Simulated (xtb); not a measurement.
The xtb input, for singlet SeF6 held at the distorted geometry of its triplet state (not the octahedral ground-state structure):
```
$ xtb mol.xyz --gfn 2 --chrg 0 --uhf 0 --json

# file mol.xyz
7

F      1.10914278    -1.83390655    -0.26079841
Se     0.02452152    -0.00240968    -0.04108596
F      1.47453512     1.55844914    -0.24167999
F     -1.20518541    -1.08465898     0.44499506
F     -1.22685075     0.14212501    -1.77089370
F      0.70282702    -0.08429687     1.52509206
F     -0.94710561     1.31139148     0.45849858
```

**Question.** What does this run give for the total energy, dipole moment, HOMO-LUMO gap, partial charges in atom order?

**Answer.** 
```yaml
total_energy: -31.455914 Ha
dipole_moment: 0.40 D
HOMO-LUMO gap: 1.21 eV
partial_charges_in_atom_order: F1 -0.17, Se2 0.89, F3 -0.17, F4 -0.13, F5 -0.17, F6 -0.13, F7 -0.13
```
